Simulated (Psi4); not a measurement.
H$_{3}$Cl$_{2}$GaO$_{2}$ (SMILES O.[OH][Ga]([Cl])[Cl]), singlet, at a GFN2-xTB geometry (such geometries of metal compounds can be far from the true shape); PBE0/cc-pVQZ run with Psi4.

Psi4 was given this input:
```
memory 2 GB

molecule mol {
0 1
Ga   -0.065366    0.171605   -0.065559
Cl    1.428767   -0.252173   -1.463647
Cl    0.228859    0.589698    1.965292
O    -1.614771    0.718131   -0.749496
H    -1.831943    1.619674   -0.970249
O    -1.027921   -1.836358    0.064920
H    -1.466386   -1.906655   -0.793799
H    -1.713418   -1.824886    0.745029
}

set {
  basis cc-pvqz
  reference rks
}

energy('pbe0')
print_variables()
```

What the program printed (banner, timings and long lists left out):

```
   => Loading Basis Set <=

    Name: CC-PVQZ
    Role: ORBITAL
    Keyword: BASIS

         ---------------------------------------------------------
                                   SCF
               by Justin Turney, Rob Parrish, Andy Simmonett
                          and Daniel G. A. Smith
                              RKS Reference
         ---------------------------------------------------------

  ==> Geometry <==

    Molecular point group: c1
    Full point group: C1

    Geometry (in Angstrom), charge = 0, multiplicity = 1:

       Center              X                  Y                   Z               Mass
    ------------   -----------------  -----------------  -----------------  -----------------
         GA          -0.100674339156     0.150805780474    -0.071577814519    68.925573500000
         CL           1.393458660844    -0.272972219526    -1.469665814519    34.968852682000
         CL           0.193550660844     0.568898780474     1.959273185481    34.968852682000
         O           -1.650079339156     0.697331780474    -0.755514814519    15.994914619570
         H           -1.867251339156     1.598874780474    -0.976267814519     1.007825032230
         O           -1.063229339156    -1.857157219526     0.058901185481    15.994914619570
         H           -1.501694339156    -1.927454219526    -0.799817814519     1.007825032230
         H           -1.748726339156    -1.845685219526     0.739010185481     1.007825032230

  Running in c1 symmetry.

  Rotational constants: A =      0.08194  B =      0.05318  C =      0.04467 [cm^-1]
  Rotational constants: A =   2456.42805  B =   1594.26751  C =   1339.16572 [MHz]
  Nuclear repulsion =  591.415564813659444

  Charge       = 0
  Multiplicity = 1
  Electrons    = 84
  Nalpha       = 42
  Nbeta        = 42

  ==> Algorithm <==

  SCF Algorithm Type is DF.
  DIIS enabled.
  MOM disabled.
  Fractional occupation disabled.
  Guess Type is SAD.
  Energy threshold   = 1.00e-06
  Density threshold  = 1.00e-06
  Integral threshold = 1.00e-12

  ==> Primary Basis <==

  Basis Set: CC-PVQZ
    Blend: CC-PVQZ
    Number of shells: 114
    Number of basis functions: 386
    Number of Cartesian functions: 477
    Spherical Harmonics?: true
    Max angular momentum: 4

  ==> DFT Potential <==

   => LibXC <=

    Version 7.1.2
    S. Lehtola, C. Steigemann, M. J. T. Oliveira, and M. A. L. Marques,  SoftwareX 7, 1–5 (2018) (10.1016/j.softx.2017.11.002)

   => Composite Functional: PBE0 <=

    PBE0 Hyb-GGA Exchange-Correlation Functional

    C. Adamo and V. Barone,  J. Chem. Phys. 110, 6158 (1999) (10.1063/1.478522)
    M. Ernzerhof and G. E. Scuseria,  J. Chem. Phys. 110, 5029 (1999) (10.1063/1.478401)

    Deriv               =              1
    GGA                 =           TRUE
    Meta                =          FALSE

    Exchange Hybrid     =           TRUE
    MP2 Hybrid          =          FALSE

   => Exchange Functionals <=

    0.7500   Perdew, Burke & Ernzerhof

   => Exact (HF) Exchange <=

    0.2500               HF

   => Correlation Functionals <=

    1.0000   Perdew, Burke & Ernzerhof

   => LibXC Density Thresholds  <==

    XC_HYB_GGA_XC_PBEH:  1.00E-15

   => Molecular Quadrature <=

    Radial Scheme          =       TREUTLER
    Pruning Scheme         =           NONE
    Nuclear Scheme         =       TREUTLER

    Blocking Scheme        =         OCTREE
    BS radius alpha        =              1
    Pruning alpha          =              1
    Radial Points          =             75
    Spherical Points       =            302
    Total Points           =         173454
    Total Blocks           =           1366
    Max Points             =            256
    Max Functions          =            367
    Weights Tolerance      =       1.00E-15

   => Loading Basis Set <=

    Name: (CC-PVQZ AUX)
    Role: JKFIT
    Keyword: DF_BASIS_SCF

  ==> Integral Setup <==

  SCF_SUBTYPE=INCORE selected. In-core MEM_DF algorithm will be used.
  Using in-core AOs.

  ==> MemDFJK: Density-Fitted J/K Matrices <==

    J tasked:                   Yes
    K tasked:                   Yes
    wK tasked:                   No
    Algorithm:                 Core
    Schwarz Cutoff:           1E-12
    Mask sparsity (%):       7.1371
    Fitting Condition:        1E-10

   => Auxiliary Basis Set <=

  Basis Set: (CC-PVQZ AUX)
    Blend: CC-PVQZ-JKFIT
    Number of shells: 227
    Number of basis functions: 879
    Number of Cartesian functions: 1154
    Spherical Harmonics?: true
    Max angular momentum: 5

  Minimum eigenvalue in the overlap matrix is 1.0346885747E-04.
  Reciprocal condition number of the overlap matrix is 1.4085637731E-05.
    Using symmetric orthogonalization.

  ==> Pre-Iterations <==

  SCF Guess: Superposition of Atomic Densities via on-the-fly atomic UHF (no occupation information).

   -------------------------
    Irrep   Nso     Nmo
   -------------------------
     A        386     386
   -------------------------
    Total     386     386
   -------------------------

  ==> Iterations <==

                           Total Energy        Delta E     RMS |[F,P]|

   @DF-RKS iter SAD: -2993.50579303679024   -2.99351e+03   0.00000e+00
   @DF-RKS iter   1: -2995.09994609106525   -1.59415e+00   7.46853e-03 DIIS/ADIIS
   @DF-RKS iter   2: -2936.30576720416002    5.87942e+01   2.30617e-02 DIIS/ADIIS
   @DF-RKS iter   3: -2996.36840730309768   -6.00626e+01   3.69101e-03 DIIS/ADIIS
   @DF-RKS iter   4: -2996.70658148348775   -3.38174e-01   3.06739e-03 DIIS/ADIIS
   @DF-RKS iter   5: -2997.11181808712990   -4.05237e-01   5.55878e-04 DIIS/ADIIS
   @DF-RKS iter   6: -2997.12220349725430   -1.03854e-02   2.83331e-04 DIIS/ADIIS
   @DF-RKS iter   7: -2997.12589709690428   -3.69360e-03   7.97437e-05 DIIS
   @DF-RKS iter   8: -2997.12620606403925   -3.08967e-04   1.98452e-05 DIIS
   @DF-RKS iter   9: -2997.12622717237218   -2.11083e-05   4.16822e-06 DIIS
   @DF-RKS iter  10: -2997.12622817979718   -1.00742e-06   7.93364e-07 DIIS
   @DF-RKS iter  11: -2997.12622821663899   -3.68418e-08   2.46640e-07 DIIS
  Energy and wave function converged.

  ==> Post-Iterations <==

   Electrons on quadrature grid:
      Ntotal   =   83.9999651009 ; deviation = -3.490e-05

    Orbital Energies [Eh]
    ---------------------

    Doubly Occupied:

[...]
    Virtual:

[...]
    Final Occupation by Irrep:
              A
    DOCC [    42 ]
    NA   [    42 ]
    NB   [    42 ]

  @DF-RKS Final Energy: -2997.12622821663899

   => Energetics <=

    Nuclear Repulsion Energy =            591.4155648136594436
    One-Electron Energy =               -5345.4385639660340530
    Two-Electron Energy =                1869.6626545375272599
    DFT Exchange-Correlation Energy =    -112.7658836017918134
    Empirical Dispersion Energy =           0.0000000000000000
    VV10 Nonlocal Energy =                  0.0000000000000000
    Total Energy =                      -2997.1262282166389923

Computation Completed

Properties will be evaluated at   0.000000,   0.000000,   0.000000 [a0]

Properties computed using the SCF density matrix

 Multipole Moments:

 ------------------------------------------------------------------------------------
     Multipole            Electronic (a.u.)      Nuclear  (a.u.)        Total (a.u.)
 ------------------------------------------------------------------------------------

 L = 1.  Multiply by 2.5417464519 to convert [e a0] to [Debye]
 Dipole X            :          4.4241983           -5.6047151           -1.1805167
 Dipole Y            :          2.7833851           -3.3016113           -0.5182261
 Dipole Z            :          0.8319016           -0.9553915           -0.1234899
 Magnitude           :                                                    1.2951555

 ------------------------------------------------------------------------------------

  Variable Map:
  ----------------------------------------------------------------------------
[...]
  Array Variable Map:
  ----------------------------------------------------------------------------
[...]
[...]
```
